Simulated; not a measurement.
Results of a calculation; reference values are marked as such.
All-electron atom: Ir I in [Xe] 4f14 5d5 6s2 6d2 (not the ground configuration).

Code: a radial shooting solver on a logarithmic mesh with Libxc functionals. Model: Dirac Kohn-Sham, PBE, spin-unpolarised, spherical densities, point nucleus; open shells fill j = l - 1/2 first.

Energy parts (hartree):
| part | energy |
|---|---|
| total | -17857.1455 |
| kinetic | 20357.6883 |
| electron-nucleus | -44785.6372 |
| Hartree | 6919.0596 |
| exchange-correlation | -348.2563 |

Orbitals (lengths in bohr, moments of r in powers of bohr; <r^-3> diverges for s and p1/2):
| orbital | occ. | eigenvalue (hartree) | <r^-3> | small-component weight |
|---|---|---|---|---|
| 1s1/2 | 2 | -2794.284 | - | 8.51e-02 |
| 2s1/2 | 2 | -488.9017 | - | 1.94e-02 |
| 2p1/2 | 2 | -468.2895 | - | 1.95e-02 |
| 2p3/2 | 4 | -408.4692 | 18750 | 1.74e-02 |
| 3s1/2 | 2 | -114.7698 | - | 6.44e-03 |
| 3p1/2 | 2 | -105.5503 | - | 6.39e-03 |
| 3p3/2 | 4 | -92.45150 | 4312 | 5.79e-03 |
| 3d3/2 | 4 | -77.08690 | 750.2 | 5.68e-03 |
| 3d5/2 | 6 | -74.25679 | 628.7 | 5.52e-03 |
| 4s1/2 | 2 | -24.92381 | - | 2.16e-03 |
| 4p1/2 | 2 | -21.03577 | - | 2.06e-03 |
| 4p3/2 | 4 | -17.93792 | 1022 | 1.84e-03 |
| 4d3/2 | 4 | -11.57264 | 157.9 | 1.64e-03 |
| 4d5/2 | 6 | -10.99772 | 129.4 | 1.58e-03 |
| 4f5/2 | 6 | -2.90269 | 25.75 | 1.20e-03 |
| 4f7/2 | 8 | -2.78796 | 24.50 | 1.17e-03 |
| 5s1/2 | 2 | -4.14208 | - | 5.24e-04 |
| 5p1/2 | 2 | -2.91467 | - | 4.45e-04 |
| 5p3/2 | 4 | -2.40583 | 165.4 | 3.81e-04 |
| 5d3/2 | 4 | -0.76462 | 15.10 | 2.17e-04 |
| 5d5/2 | 1 | -0.71111 | 12.09 | 2.05e-04 |
| 6s1/2 | 2 | -0.55233 | - | 8.74e-05 |
| 6p1/2 | 0 | -0.30453 | - | 5.85e-05 |
| 6p3/2 | 0 | -0.25167 | 16.94 | 4.84e-05 |
| 6d3/2 | 2 | -0.04373 | 0.5272 | 1.09e-05 |
| 6d5/2 | 0 | -0.04186 | 0.4298 | 1.04e-05 |
| 7s1/2 | 0 | -0.09004 | - | 1.29e-05 |

The highest occupied level is 6d3/2 at -1.190 eV. The configuration is held as typed, so some empty levels lie below it. Summed over all electrons, <r^2> = 153.8 bohr^2, which gives a Langevin (diamagnetic) susceptibility term of -122 x 10^-6 cm^3/mol.

The run behind this took 0.23 s on one thread (processor not recorded).
